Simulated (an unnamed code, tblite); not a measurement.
Removing and adding an electron: Ta(NMe)(OiPr)3 (C₁₀H₂₄NO₃Ta). Charge 0, multiplicity 1. Geometry: r2SCAN-D4/def2-SVP. The unnamed code, gas phase; energy differences of separate SCF runs; the oxidised species was run as a doublet alone; the reduced species was run as a doublet alone.

```xyz
39

Ta    0.085   -0.084   -0.238
N    -1.575   -0.752   -0.313
C    -2.858   -1.347   -0.424
H    -3.602   -0.645   -0.853
H    -2.846   -2.246   -1.072
H    -3.251   -1.664    0.563
O     1.245   -1.267   -1.227
C     2.609   -1.519   -1.499
C     3.137   -2.546   -0.506
C     3.408   -0.220   -1.474
H     2.661   -1.950   -2.519
H     3.098   -2.136    0.518
H     4.180   -2.818   -0.733
H     2.522   -3.457   -0.536
H     2.992    0.506   -2.190
H     3.378    0.230   -0.466
H     4.464   -0.395   -1.734
O     0.617    0.040    1.600
C     0.134   -0.259    2.902
C    -0.112   -1.755    3.034
C    -1.113    0.567    3.188
H     0.935    0.040    3.606
H    -0.902   -2.070    2.332
H    -0.427   -2.016    4.057
H     0.805   -2.319    2.800
H    -0.898    1.641    3.074
H    -1.910    0.295    2.475
H    -1.480    0.391    4.211
O     0.072    1.685   -0.979
C    -0.814    2.615   -1.585
C    -1.917    2.988   -0.605
C    -1.356    2.043   -2.887
H    -0.211    3.517   -1.811
H    -2.508    2.091   -0.353
H    -2.592    3.745   -1.034
H    -1.487    3.391    0.325
H    -0.531    1.763   -3.559
H    -1.957    1.141   -2.680
H    -1.994    2.776   -3.407
```

In the def2 sets Ta takes a core potential; there is no spin–orbit coupling. The xTB rows come from tblite. Correlated methods freeze 14 core orbitals; core or outer-core shells of Ta are correlated, in sets that lack core-valence functions. Single mean-field runs in def2-TZVP are fitted with def2-universal-jkfit. HOMO above LUMO, or a gap near zero within one spin, warns that the state may not be the lowest or that an electron is smeared out.

```json
{"level": "GFN1-xTB", "−HOMO (eV)": "9.90", "vertical IE (eV)": "12.44", "−LUMO (eV)": "6.30", "vertical EA (eV)": "4.02", "HOMO–LUMO gap (eV)": "3.60", "IE − EA (eV)": "8.42", "remarks": "–"}
{"level": "GFN2-xTB", "−HOMO (eV)": "9.05", "vertical IE (eV)": "11.79", "−LUMO (eV)": "5.49", "vertical EA (eV)": "3.04", "HOMO–LUMO gap (eV)": "3.56", "IE − EA (eV)": "8.75", "remarks": "–"}
{"level": "PBE-D4/def2-TZVP", "−HOMO (eV)": "5.12", "vertical IE (eV)": "7.62", "−LUMO (eV)": "0.60", "vertical EA (eV)": "-1.23", "HOMO–LUMO gap (eV)": "4.52", "IE − EA (eV)": "8.85", "remarks": "HOMO above zero (-1 doublet), gap within one spin near zero (-1 doublet)"}
{"level": "PBE0-D4/def2-TZVP", "−HOMO (eV)": "6.40", "vertical IE (eV)": "7.88", "−LUMO (eV)": "-0.29", "vertical EA (eV)": "-1.55", "HOMO–LUMO gap (eV)": "6.70", "IE − EA (eV)": "9.43", "remarks": "HOMO above zero (-1 doublet)"}
{"level": "PBE-QIDH/def2-TZVP", "−HOMO (eV)": "–", "vertical IE (eV)": "8.19", "−LUMO (eV)": "–", "vertical EA (eV)": "-1.86", "HOMO–LUMO gap (eV)": "–", "IE − EA (eV)": "10.05", "remarks": "test for broken spin undecided (singlet)"}
```

Relaxing the reduced species (r2SCAN-D4/def2-SVP) changes its energy by -0.88 eV at PBE-D4/def2-TZVP, so the adiabatic electron affinity to this nearest minimum is -0.35 eV. At PBE0-D4/def2-TZVP it is -0.37 eV. The highest occupied level of the relaxed charge -1 doublet lies above zero (up to 1.30 eV). By energy differences, losing it releases 0.35 eV (each at its own geometry, to the charge 0 singlet, at PBE-D4/def2-TZVP).     A HOMO above zero means that the electron is unbound at that level or that self-interaction error raises the level; the energy of removing that electron tells which. Raw xTB energy differences between charge states are shifted by several eV; the methods need an empirical correction for them. Sets without diffuse functions give affinities that are too small. A negative affinity means that the extra electron isn't bound; its size then hangs on the basis.

Timing (inputs of 39 atoms), on AMD EPYC 7R13: PBE-D4/def2-TZVP single point in the unnamed code (4 runs), 3.7 to 7.5 s each on one NVIDIA H100 GPU, with 2 threads; PBE0-D4/def2-TZVP single point in the unnamed code (3 runs), 3.5 to 9.5 s each on one NVIDIA H100 GPU, with 2 threads. The hosts and some GPUs were shared, and the unnamed code was a development build.
